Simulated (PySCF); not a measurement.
C₂H₉AlN₂, singlet, at a GFN2-xTB geometry (such geometries of metal compounds can be far from the true shape); B3LYP/6-31G, ddCOSMO(tetrahydrofuran) in PySCF.

PySCF was given this input:
```python
from pyscf import gto, scf, dft, solvent

mol = gto.Mole()
mol.atom = '''
    Al   -0.443408    0.109422    0.550178
    H    -1.219815    0.168658    1.865105
    N     1.008953   -0.930034    0.456699
    C     1.591523   -1.761089    1.505057
    H     1.554731   -1.008774   -0.396814
    H     2.615620   -1.453305    1.741884
    H     1.606826   -2.818591    1.220409
    H     0.985587   -1.657338    2.405596
    N    -1.115606    1.122183   -0.759404
    C    -0.769674    1.412779   -2.144426
    H    -1.952393    1.639832   -0.499280
    H    -0.562411    2.478297   -2.293313
    H    -1.573080    1.121731   -2.830174
    H     0.124715    0.851821   -2.410581
'''
mol.basis = '6-31g'
mol.charge = 0
mol.spin = 0
mol.verbose = 4
mol.build()

mf = dft.RKS(mol)
mf.xc = 'b3lyp'
mf = mf.ddCOSMO()
mf.with_solvent.eps = 7.4257
mf.kernel()
```

What the program printed (banner, timings and long lists left out):

```
PySCF version 2.14.0

[INPUT] verbose = 4
[INPUT] num. atoms = 14
[INPUT] num. electrons = 48
[INPUT] charge = 0
[INPUT] spin (= nelec alpha-beta = 2S) = 0
[INPUT] symmetry False subgroup None
[INPUT] Mole.unit = angstrom
[INPUT] Symbol           X                Y                Z      unit          X                Y                Z       unit  Magmom
[INPUT]  1 Al    -0.443408000000   0.109422000000   0.550178000000 AA   -0.837919681441   0.206777612002   1.039685739761 Bohr   0.0
[INPUT]  2 H     -1.219815000000   0.168658000000   1.865105000000 AA   -2.305116272636   0.318717428717   3.524537643557 Bohr   0.0
[INPUT]  3 N      1.008953000000  -0.930034000000   0.456699000000 AA    1.906644842558  -1.757509546534   0.863036031363 Bohr   0.0
[INPUT]  4 C      1.591523000000  -1.761089000000   1.505057000000 AA    3.007542590946  -3.327975890984   2.844145531860 Bohr   0.0
[INPUT]  5 H      1.554731000000  -1.008774000000  -0.396814000000 AA    2.938015787371  -1.906306581582  -0.749869782393 Bohr   0.0
[INPUT]  6 H      2.615620000000  -1.453305000000   1.741884000000 AA    4.942805445935  -2.746348425461   3.291683700762 Bohr   0.0
[INPUT]  7 H      1.606826000000  -2.818591000000   1.220409000000 AA    3.036461069830  -5.326365047164   2.306238769954 Bohr   0.0
[INPUT]  8 H      0.985587000000  -1.657338000000   2.405596000000 AA    1.862489501932  -3.131914915834   4.545917606349 Bohr   0.0
[INPUT]  9 N     -1.115606000000   1.122183000000  -0.759404000000 AA   -2.108189802922   2.120618531643  -1.435065577899 Bohr   0.0
[INPUT] 10 C     -0.769674000000   1.412779000000  -2.144426000000 AA   -1.454473065198   2.669765384537  -4.052377834397 Bohr   0.0
[INPUT] 11 H     -1.952393000000   1.639832000000  -0.499280000000 AA   -3.689488057518   3.098833370298  -0.943502459473 Bohr   0.0
[INPUT] 12 H     -0.562411000000   2.478297000000  -2.293313000000 AA   -1.062802759443   4.683302585331  -4.333733487905 Bohr   0.0
[INPUT] 13 H     -1.573080000000   1.121731000000  -2.830174000000 AA   -2.972690372031   2.119764375434  -5.348253744865 Bohr   0.0
[INPUT] 14 H      0.124715000000   0.851821000000  -2.410581000000 AA    0.235677193625   1.609708397153  -4.555337891080 Bohr   0.0

nuclear repulsion = 216.576689693761
number of shells = 45
number of NR pGTOs = 170
number of NR cGTOs = 67
basis = 6-31g
ecp = {}

******** <class 'pyscf.solvent._attach_solvent.ddCOSMORKS'> ********
method = ddCOSMORKS
initial guess = minao
damping factor = 0
level_shift factor = 0
DIIS = <class 'pyscf.scf.diis.CDIIS'>
diis_start_cycle = 1
diis_space = 8
diis_damp = 0
SCF conv_tol = 1e-09
SCF conv_tol_grad = None
SCF max_cycles = 50
direct_scf = True
direct_scf_tol = 1e-13
XC library pyscf.dft.libxc version 7.1.2
    S. Lehtola, C. Steigemann, M. J. T. Oliveira, and M. A. L. Marques,  SoftwareX 7, 1–5 (2018)
XC functionals = b3lyp
    P. J. Stephens, F. J. Devlin, C. F. Chabalowski, and M. J. Frisch,  J. Phys. Chem. 98, 11623 (1994)
radial grids:
    Treutler-Ahlrichs [JCP 102, 346 (1995); DOI:10.1063/1.469408] (M4) radial grids

becke partition: Becke, JCP 88, 2547 (1988); DOI:10.1063/1.454033
pruning grids: <function nwchem_prune>
grids dens level: 3
symmetrized grids: False
atomic radii adjust function: <function treutler_atomic_radii_adjust>
small_rho_cutoff = 0
******** <class 'pyscf.solvent.ddcosmo.ddCOSMO'> ********
lebedev_order = 17 (110 grids per sphere)
lmax = 6
eta = 0.1
eps = 7.4257
frozen = False
equilibrium_solvation = False
radial grids:
    Treutler-Ahlrichs [JCP 102, 346 (1995); DOI:10.1063/1.469408] (M4) radial grids

becke partition: Becke, JCP 88, 2547 (1988); DOI:10.1063/1.454033
pruning grids: <function nwchem_prune>
grids dens level: 3
symmetrized grids: False
atomic radii adjust function: <function treutler_atomic_radii_adjust>
Set gradient conv threshold to 3.16228e-05
Initial guess from minao.
tot grids = 163496
tot grids = 163492
ddCOSMO E_diel = -0.000248185413215743
Solvent Energy = -0.000248185413215743
init E= -433.701681494651
  HOMO = -0.271125661771612  LUMO = -0.0311211852337563  gap/eV = 6.53085
ddCOSMO E_diel = -0.00480254618713102
Solvent Energy = -0.00480254618713102
cycle= 1 E= -433.452855275201  delta_E= 0.249  |g|= 0.619  |ddm|= 3.22
  HOMO = -0.100439407604579  LUMO = 0.0523306149461158  gap/eV = 4.15708
ddCOSMO E_diel = -0.00527688024990251
Solvent Energy = -0.00527688024990251
cycle= 2 E= -433.306186310661  delta_E= 0.147  |g|= 0.993  |ddm|= 1.34
  HOMO = -0.209921309722181  LUMO = 0.0126467879167951  gap/eV = 6.05639
ddCOSMO E_diel = -0.00327970420227638
Solvent Energy = -0.00327970420227638
cycle= 3 E= -433.544712054954  delta_E= -0.239  |g|= 0.0555  |ddm|= 0.853
  HOMO = -0.206966501305705  LUMO = 0.013309244021628  gap/eV = 5.99401
ddCOSMO E_diel = -0.00341082468134363
Solvent Energy = -0.00341082468134363
cycle= 4 E= -433.545334668144  delta_E= -0.000623  |g|= 0.0266  |ddm|= 0.0649
  HOMO = -0.206786293993815  LUMO = 0.0132923664397466  gap/eV = 5.98865
ddCOSMO E_diel = -0.00341198596213184
Solvent Energy = -0.00341198596213184
cycle= 5 E= -433.545514083664  delta_E= -0.000179  |g|= 0.00223  |ddm|= 0.0229
  HOMO = -0.206931676014058  LUMO = 0.0134299522853041  gap/eV = 5.99635
ddCOSMO E_diel = -0.0034013391442677
Solvent Energy = -0.0034013391442677
cycle= 6 E= -433.545515776506  delta_E= -1.69e-06  |g|= 0.000661  |ddm|= 0.0034
  HOMO = -0.206956230413059  LUMO = 0.0134130304260942  gap/eV = 5.99655
ddCOSMO E_diel = -0.0034017914293933
Solvent Energy = -0.0034017914293933
cycle= 7 E= -433.545515842802  delta_E= -6.63e-08  |g|= 0.0004  |ddm|= 0.000816
  HOMO = -0.206972411400325  LUMO = 0.0134010945536929  gap/eV = 5.99667
ddCOSMO E_diel = -0.0034023245352699
Solvent Energy = -0.0034023245352699
cycle= 8 E= -433.545515879949  delta_E= -3.71e-08  |g|= 1.53e-05  |ddm|= 0.000331
  HOMO = -0.20697343930938  LUMO = 0.0134013488071683  gap/eV = 5.99670
ddCOSMO E_diel = -0.00340232201592252
Solvent Energy = -0.00340232201592252
cycle= 9 E= -433.545515880017  delta_E= -6.81e-11  |g|= 4.54e-06  |ddm|= 2.32e-05
  HOMO = -0.206973441689759  LUMO = 0.0134012656712303  gap/eV = 5.99670
ddCOSMO E_diel = -0.00340232284150685
Solvent Energy = -0.00340232284150685
Extra cycle  E= -433.545515880014  delta_E= 2.61e-12  |g|= 5.23e-06  |ddm|= 8.25e-06
converged SCF energy = -433.545515880014
```
